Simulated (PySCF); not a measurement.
NICS in rings of unrelated molecules.

NICS = −σ at a ghost point: NICS(0) at the centroid of the ring atoms, NICS(1) 1 Å to either side along the normal of their mean plane, zz for the tensor component along that normal. Level: GIAO PBE0/pcSseg-1 (PySCF, non-relativistic, gas phase) on the GFN2-xTB geometries, one conformer each. Atom numbers follow the mapped SMILES.

Problem. Order these rings by mean NICS(1)zz, lowest (most negative) first (ppm).
A. ring C4–C5–Si6–C7 in `[CH3:1][C:2]#[C:3][C:4]1=[CH:5][SiH2:6][C:7]1([SiH3:8])[SiH3:9]`
B. ring C5–C6–C7–O8–C9 in `[CH3:1][C:2]([CH3:3])([CH3:4])[C:5]1=[CH:6][CH2:7][O:8][CH2:9]1`
C. ring C2–C3–C4–P5–C6–C9 in `[CH3:1][c:2]1[cH:3][cH:4][p:5][c:6]([CH:7]=[O:8])[cH:9]1`
D. ring S2–O4–C5–C6–O8 in `[O:1]=[S:2]1(=[O:3])[O:4][CH2:5][C@H:6]([F:7])[O:8]1`
E. ring C5–C6–C7–S8–C9 in `[CH3:1][O:2][C:3](=[O:4])[c:5]1[cH:6][cH:7][s:8][cH:9]1`
F. ring C3–C4–C6–C8–C9 in `[CH3:1][O:2][C:3]1=[C:4]([Cl:5])[C:6]([F:7])=[CH:8][CH2:9]1`

Solution. E (-26.2), C (-24.6), F (-6.7), D (-5.0), B (-3.8), A (3.8).

```
                        SMILES                                                      ring  NICS(0)  NICS(1)  NICS(1)zz  HOMA  rms pucker (Å)  ring atoms with four or more neighbours
                COC(=O)c1ccsc1         5-membered ring with S; formal bonds all aromatic    -12.4    -11.4      -26.2  0.80            0.00                                        0
                Cc1ccpc(C=O)c1         6-membered ring with P; formal bonds all aromatic     -6.8    -10.2      -24.6  0.90            0.00                                        0
            COC1=C(Cl)C(F)=CC1    5-membered carbocycle; formal bonds 2 double, 3 single     -7.9     -4.8       -6.7     –            0.00                                        1
          O=S1(=O)OC[C@H](F)O1   5-membered ring with 2 O and S; formal bonds all single     -8.5     -3.6       -5.0     –            0.19                                        3
              CC(C)(C)C1=CCOC1   5-membered ring with O; formal bonds 1 double, 4 single     -4.1     -2.5       -3.8     –            0.01                                        2
CC#CC1=C[SiH2]C1([SiH3])[SiH3]  4-membered ring with Si; formal bonds 1 double, 3 single     -0.3     -1.8        3.8     –            0.00                                        2
```

NICS(0) gives another order. The isotropic NICS(1) gives the same order. HOMA uses Krygowski's 1993 parameters; it is left out where a ring has a four-coordinate atom, a triple bond, no multiple bond or a kind of bond without parameters. NICS(1) and NICS(1)zz are means over the two faces.

Timing: 6 timed runs behind this (PBE0/pcSseg-1 NMR shielding; inputs of 11 to 23 atoms) took 17 to 90 s of wall time each (median 38 s), on one thread of Arm Neoverse V2 (where recorded). Some machines were shared, so the times are rough.
